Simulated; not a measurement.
The gradient vanishes at this geometry of [CH5O]+.

```xyz
7

C     -0.6426     0.0000     0.1027
O      0.8027     0.0000    -0.3921
H     -1.2471     0.0001    -0.8073
H     -0.7689     0.9068     0.7001
H     -0.7690    -0.9069     0.6999
H      1.3124    -0.8056    -0.1516
H      1.3124     0.8057    -0.1517
```
Charge +1, spin multiplicity 1.

Task: Minimum or saddle, according to PBE-D3(BJ)/def2-TZVP, restricted?

Result: First-order saddle, 244i cm⁻¹. Modes (cm⁻¹): 244i, 633, 804, 928, 1129, 1225, 1414, 1422, 1435, 1623, 3030, 3151 (the lowest ones). The lowest imaginary mode moves mainly H7, H6, H4, H5, H3. Stepping along it and relaxing lowers the energy by 1.23 kcal/mol: the bonds are kept (that point against this one: another conformation, H–C–O–H torsions 58/59/63/176° against 4/116/124°), and the point group is then Cs (minimum). The finite-difference Hessian keeps the D3 coordination weights fixed.
